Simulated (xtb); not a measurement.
BiCl₃ (SMILES [Cl][Bi]([Cl])[Cl]), singlet, geometry from GFN2-xTB (such geometries of metal compounds can be far from the true shape).

xtb was given this input:
```
$ xtb mol.xyz --gfn 2 --vomega --json

# file mol.xyz
4

Bi    -0.00428098    -0.00067467     0.50283800
Cl    -1.83162453    -0.99302219    -0.83533113
Cl     0.06534181     2.09049123    -0.81504384
Cl     1.78718399    -1.09417508    -0.80465760
```

Question: What does this run give for the vertical ionisation energy (with the method's empirical shift), vertical electron affinity (with the method's empirical shift)?

Answer: 
```json
{
 "vertical ionisation energy (with the method's empirical shift)": "9.79 eV",
 "vertical electron affinity (with the method's empirical shift)": "-0.90 eV"
}
```
